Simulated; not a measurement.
A geometry optimisation was started from the structure below. CH7FSi2 (intended: SMILES FC[SiH2][SiH3]), torsions set: F1-C2-Si3-Si4 = 180 deg, C2-Si3-Si4-H9 = 0 deg.

```xyz
11

F     -0.9253    -2.6563    -0.2192
C     -0.8546    -1.3850     0.3171
Si     0.3927    -0.3742    -0.6353
Si     0.5054     1.6802     0.2331
H     -0.5444    -1.4484     1.3803
H     -1.8500    -0.9000     0.2505
H     -0.0221    -0.2865    -2.0431
H      1.7126    -1.0164    -0.5503
H     -0.4287     1.7821     1.3640
H      0.1391     2.6641    -0.7963
H      1.8754     1.9403     0.6993
```
Charge 0, spin multiplicity 1.

Describe the outcome of relaxing it with PBE0/def2-TZVP, restricted.

After 6 energy evaluations the energy has fallen by 0.145 eV and the intended bonds are there. The end point (Cs): first-order saddle, 88i cm⁻¹. The set torsions now read 180, 0°. The lowest imaginary mode moves mainly H11, H10, H9. The symmetry of the start probably held the run here.
Pushed off the saddle, the structure relaxes by a further 0.033 eV and now the bonds are those of the previous point (now against before: another conformation, C–Si–Si–H torsions 60/180° against 0/119/120°). The end point (Cs): minimum. The set torsions now read 180, -60°.

Final geometry:
```xyz
11

F     -0.8527    -2.7607    -0.1434
C     -0.6969    -1.5013     0.4244
Si     0.2399    -0.3448    -0.7576
Si     0.4869     1.7703     0.2238
H     -0.1574    -1.6193     1.3702
H     -1.6923    -1.1067     0.6543
H     -0.5214    -0.2266    -2.0302
H      1.5774    -0.9260    -1.0518
H     -0.8443     2.3651     0.5225
H      1.2174     2.6772    -0.7010
H      1.2523     1.6691     1.4962
```

Bonds are judged by distance (1.2 times the sum of covalent radii, 1.32 for bridging hydrogen, 1.5 where pieces are held stiffly; atoms across a flat four-ring of two O, N, S or halogen bridges, and doubly bridged s-block atoms, are not joined).
